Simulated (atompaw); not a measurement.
## PBEsol PAW (atompaw) dataset for Ta, scalar-relativistic all-electron reference.

```
Element                 : tantalum (Ta)
Generator               : atompaw 4.2.0.5
Type                    : PAW
Functional              : PBEsol
Relativity              : scalar-relativistic
Frozen core             : [Kr] 4d10 4f14
Valence charge          : 13
Reference configuration : 5s2 5p6 5d3 6s2 6p0
Partial waves           : 5s (bound): rc 1.20 bohr; 6s (bound): rc 1.70 bohr; 5p (bound): rc 2.05 bohr; 6p (bound, empty): rc 2.15 bohr; 5d (bound): rc 2.95 bohr; 5d channel at 1.5 Ry: rc 2.95 bohr
Local potential         : vpsmatchnc scheme with l = 3 at 0.5 Ry, radius 2.20 bohr
Core correction         : smooth core density matched at 2.15 bohr
Augmentation charge     : sinc compensation charge, radius 2.35 bohr; PAW radius 2.95 bohr; waves and projectors: custom rrkj gramschmidtortho
```

(1) Does the generator finish with these settings?

## Answers

(1) No. atompaw 4.2.0.5 stopped with "atompaw: The overlap operator has at least one negative eigenvalue!": the overlap operator built from these waves and projectors is not positive definite.

Timing: the atompaw run behind this lasted 18 s of wall time on one thread (processor not recorded).
